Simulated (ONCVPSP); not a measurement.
aluminium: excitation energies, all-electron against ONCV

ONCVPSP 4.0.1 input, shortened (lines: element, Z, core and valence counts, functional; n l f; lmax; l rc ep ncon nbas qcut; lloc lpopt rc5 dvloc0; l nproj debl; icmod fcfact rcfact), PBEsol, scalar-relativistic:

```
  Al 13.00    3    2  -116133      upf
    1    0    2.00
    2    0    2.00
    2    1    6.00
    3    0    2.00
    3    1    1.00
    2
    0    1.85    0.00    4    7    3.10
    1    2.40    0.00    4    7    3.60
    2    2.65    0.47    4    7    3.90
    4    4    1.50   -1.00
    0    3    2.90
    1    3    2.70
    2    2    1.70
    0    0.00    0.00
```

Energies are relative to the spin-unpolarised reference configuration 3s2 3p1; without spin polarisation the order of configurations can differ from experiment.

| valence configuration | charge | ΔE all-electron (eV) | error AE − PS (meV) |
| --- | --- | --- | --- |
| 3s2 3p0 | +1 | 5.736 | -2.3 |
| 3s1 3p0 | +2 | 24.907 | +12 |
| 3s2 3p0.5 | +0.5 | 2.074 | -0.4 |
| 3s0 3p3 | 0 | 10.405 | +15 |

Levels in the configuration 3s2 3p0:

```csv
level,all-electron (eV),pseudo (eV)
3s,-14.774,-14.777
```

Note: no bound ghost flagged; GHOST(+) flagged for d at 80.2 eV, s at 217.4 eV.

Run time: the ONCVPSP run behind this took 4.7 s (wall time) on one thread (processor not recorded).
